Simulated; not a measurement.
Final energies of [Si(Me)2]+ in kcal/mol relative to the state "doublet", each level at its own relaxed geometry (unnamed code in def2-TZVP; the program runs unrestricted). A few starts can't show that the lowest structure is among them.

The multiplicity alone is fixed; the levels may sit in different spatial states of the open shells.

The structure taken as zero, at PBE0/def2-TZVP:

```xyz
9

Si    -0.4109     0.1841     0.8222
C      0.5963     1.4807     0.0081
H      0.4524     2.4705     0.4417
H      0.3692     1.4904    -1.0653
H      1.6500     1.1878     0.1304
C     -0.6271    -1.4665     0.0557
H      0.3328    -1.8012    -0.3564
H     -1.3308    -1.3372    -0.7808
H     -1.0319    -2.2086     0.7444
```
Charge +1, spin multiplicity 2.

```
state                        ends at PBE0 as   PBE  r2SCAN  B3LYP (VWN5)  PBE0
-------  -----------------------------------  ----  ------  ------------  ----
quartet  bonds of the start, bent, 98° (C2v)  77.9    76.1          79.5   [?]
doublet  bonds of the start, bent, 121° (C2)   0.0     0.0           0.0   0.0
```

Q: Estimate the withheld PBE0 energies.

A: 
- quartet, PBE0: 78.6
